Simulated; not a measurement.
Values are calculated unless marked as measured or tabulated.
Sg, 106 electrons, occupied as [Rn] 5f14 6d4 7s2. Level of theory: scalar-relativistic Kohn-Sham, LDA (Slater exchange, VWN5 correlation), spin-unpolarised, spherical densities, point nucleus; hard spherical wall at 2.5 bohr (a radial shooting solver on a logarithmic mesh with Libxc functionals).

Normalised radial functions P(r) = r R(r), r in bohr:

r               6f
0.0004752   0.0000
0.0006238   0.0000
0.0008188   0.0000
0.001075    0.0000
0.001411    0.0000
0.001852    0.0000
0.00243     0.0000
0.00319     0.0000
0.004187    0.0000
0.005496    0.0000
0.007214    0.0001
0.009469    0.0002
0.01243     0.0005
0.01631     0.0014
0.02141     0.0035
0.02811     0.0085
0.03689     0.0197
0.04843     0.0435
0.06356     0.0888
0.08343     0.1650
0.1095      0.2711
0.1437      0.3779
0.1887      0.4162
0.2477      0.2989
0.3251     -0.0060
0.4267     -0.3978
0.5601     -0.6539
0.7351     -0.5766
0.9649     -0.1399
1.267       0.5084
1.662       1.0226
2.182       0.6759

6f (empty): eigenvalue 89.407 eV, 2 radial nodes at r = 0.324, 1.03 bohr, <r> = 1.55 bohr, 90 % of the charge inside 2.10 bohr.

The calculation behind this needed 0.21 s on one thread (processor not recorded).
